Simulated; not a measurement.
Values are calculated unless marked as measured or tabulated.
Effect of the nuclear size on the dubnium ion Db3+, [Rn] 5f14 6d2. Code: a radial shooting solver on a logarithmic mesh with Libxc functionals. Model: Dirac Kohn-Sham, relativistic LDA (MacDonald-Vosko exchange, VWN5 correlation), spin-unpolarised, spherical densities, finite nucleus; open shells fill j = l - 1/2 first; Fermi nuclear charge, rms radius 5.96 fm. The rms radius is varied about that value; shifts are against it.

rms radius (fm)	total energy shift (eV)	density at nucleus (e/bohr^3)	1s1/2 shift (meV)	2s1/2 shift (meV)	6s1/2 shift (meV)	6p1/2 shift (meV)	7s1/2 (empty) shift (meV)	6d3/2 shift (meV)	7p1/2 (empty) shift (meV)
4.9348	-416	2.13e+07	-152000	-29800	-124	-12.5	-19.9	1.50	-2.31
5.5785	-157	1.936e+07	-57500	-11200	-46.5	-4.74	-7.51	0.567	-0.871
5.9599	0	1.838e+07	0.000	0.000	0.000	0.000	0.000	0.000	0.000
6.4903	222	1.72e+07	81300	15900	65.8	6.73	10.6	-0.804	1.24
7.0029	440	1.62e+07	161000	31400	130	13.4	21.0	-1.60	2.46

Slopes of the eigenvalues against <r^2> in GHz/fm^2, as finite differences over the two radii next to the reference (eigenvalue slopes, not the field-shift constants of lines): 1s1/2 3050000, 2s1/2 595000, 6s1/2 2470, 6p1/2 252, 7s1/2 (empty) 398, 6d3/2 -30.1, 7p1/2 (empty) 46.3.

Time and hardware: 5 timed runs behind this took 0.21 s of wall time each, on one thread (processor not recorded).
